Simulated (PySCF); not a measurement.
## Excitation energy of Ra by level of theory

Ra [Rn] 7s2 (1S) → Ra [Rn] 6d1 7s1 (3D), as a difference of total energies. Computed with PySCF 2.14 in aug-cc-pVTZ-X2C (10s9p7d4f, 100 functions), with the spin-free X2C one-electron Hamiltonian (Gaussian nucleus). Correlated levels: valence: [Rn] frozen. The calculations carry no spin-orbit coupling.

| method | excitation energy (eV) |
| --- | --- |
| UHF | 1.375 |
| MP2 (valence) | 1.709 |
| SCS-MP2 (valence) | 1.854 |
| CCSD (valence) | 1.785 |

Errors of the correlated levels include the incompleteness of this basis and the frozen core.

With two correlated electrons CCSD is exact in that space.

Question: Which method comes closest to the reference value, and which is furthest?

Answer: The reference is 1.769 eV (measured; NIST levels, between the centres of gravity of the two terms). Closest: CCSD (valence) (error 0.016 eV); furthest: UHF (error -0.394 eV).
